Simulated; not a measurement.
Po4+, 80 electrons, occupied as [Hg].

Method: Dirac Kohn-Sham, PBEsol, spin-unpolarised, spherical densities, point nucleus; computed with a radial shooting solver on a logarithmic mesh with Libxc functionals.

Energy parts (hartree):
part                       energy
total                 -22238.6829
kinetic                26138.0507
electron-nucleus      -56379.8341
Hartree                 8403.0999
exchange-correlation    -399.9994

Orbitals (lengths in bohr, moments of r in powers of bohr; <r^-3> diverges for s and p1/2):
| orbital | occ. | eigenvalue (hartree) | <r^4> | <r^-3> | <r^2> |
|---|---|---|---|---|---|
| 1s1/2 | 2 | -3422.267 | 3.133e-07 | - | 0.0003354 |
| 2s1/2 | 2 | -618.3252 | 0.00004444 | - | 0.005017 |
| 2p1/2 | 2 | -594.3608 | 0.00002606 | - | 0.003518 |
| 2p3/2 | 4 | -504.1132 | 0.00004327 | 25470 | 0.004696 |
| 3s1/2 | 2 | -151.1800 | 0.001599 | - | 0.03248 |
| 3p1/2 | 2 | -140.3544 | 0.001379 | - | 0.02945 |
| 3p3/2 | 4 | -120.0794 | 0.002001 | 6073 | 0.03574 |
| 3d3/2 | 4 | -102.4252 | 0.001301 | 1069 | 0.02716 |
| 3d5/2 | 6 | -98.14388 | 0.001453 | 863.4 | 0.02886 |
| 4s1/2 | 2 | -36.29995 | 0.03445 | - | 0.1546 |
| 4p1/2 | 2 | -31.57584 | 0.03607 | - | 0.1563 |
| 4p3/2 | 4 | -26.54174 | 0.05132 | 1516 | 0.1868 |
| 4d3/2 | 4 | -18.87976 | 0.05792 | 244.1 | 0.1922 |
| 4d5/2 | 6 | -17.94060 | 0.06421 | 192.3 | 0.2025 |
| 4f5/2 | 6 | -7.97184 | 0.08903 | 43.55 | 0.2161 |
| 4f7/2 | 8 | -7.75204 | 0.09406 | 41.17 | 0.2221 |
| 5s1/2 | 2 | -7.79676 | 0.7683 | - | 0.7336 |
| 5p1/2 | 2 | -6.13181 | 1.006 | - | 0.8294 |
| 5p3/2 | 4 | -5.12869 | 1.484 | 298.4 | 1.006 |
| 5d3/2 | 4 | -2.77676 | 3.473 | 34.52 | 1.478 |
| 5d5/2 | 6 | -2.64690 | 3.937 | 26.65 | 1.573 |
| 6s1/2 | 2 | -1.98092 | 21.99 | - | 3.935 |

The highest occupied level is 6s1/2 at -53.904 eV. The density falls to 0.001 e/bohr^3 at r = 3.27 bohr. Summed over all electrons, <r^2> = 37.38 bohr^2, which gives a Langevin (diamagnetic) susceptibility term of -29.6 x 10^-6 cm^3/mol.

The run behind this took 0.17 s on one thread (processor not recorded).
